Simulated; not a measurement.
def2 core potentials replace the inner electrons of Sn.

Cartesian coordinates (Å):
```xyz
34

Sn    -2.2011     0.6170     0.9421
Ge    -0.6156    -1.0168     2.2797
Ge    -0.7251     2.2241    -0.5479
Sn     0.7924    -2.4399     0.5546
Ge     0.6328     0.9968    -2.1889
Sn     2.3211    -0.6573    -1.0034
Ge    -3.8515    -0.7869    -0.5633
Sn    -2.4573    -2.1657    -2.3253
Ge    -0.8494    -3.7946    -1.0119
Sn    -0.9448    -0.3361    -3.8357
Sn     0.9090     0.4039     3.9027
Ge     0.6684     3.6676     0.8686
Sn     2.3430     2.2720     2.3592
Sn     4.0485     0.8641     0.6195
H     -3.0927     1.5990     2.0711
H     -1.5034    -1.9904     3.1243
H     -1.6970     3.1468    -1.3560
H      1.8355    -3.5376     1.4154
H      1.4523     2.0546    -3.0009
H      3.1822    -1.5378    -2.2354
H     -4.8456     0.1651    -1.2946
H     -4.6959    -1.7397     0.3362
H     -3.5191    -3.0899    -3.3498
H     -0.0145    -4.6385    -2.0228
H     -1.6894    -4.7950    -0.1602
H      0.0141    -1.1604    -5.0259
H     -1.9973     0.7594    -4.6779
H     -0.0956     1.2157     5.0646
H      1.9984    -0.6256     4.7808
H     -0.2592     4.5250     1.7822
H      1.4729     4.6512    -0.0347
H      3.2365     3.3547     3.3892
H      5.1503    -0.1544     1.4940
H      4.9973     1.9495    -0.3494
```
Charge 0, spin multiplicity 1.

**Question.** What HOMO–LUMO gap, total energy and LUMO does the program with PBE0-D3(BJ)/def2-SVP // PBE-D3(BJ)/def2-SVP give?

**Answer.** 
```json
{
  "HOMO–LUMO gap": "5.29 eV",
  "total_energy": "-14185.6869 Ha",
  "LUMO": "-1.53 eV"
}
```
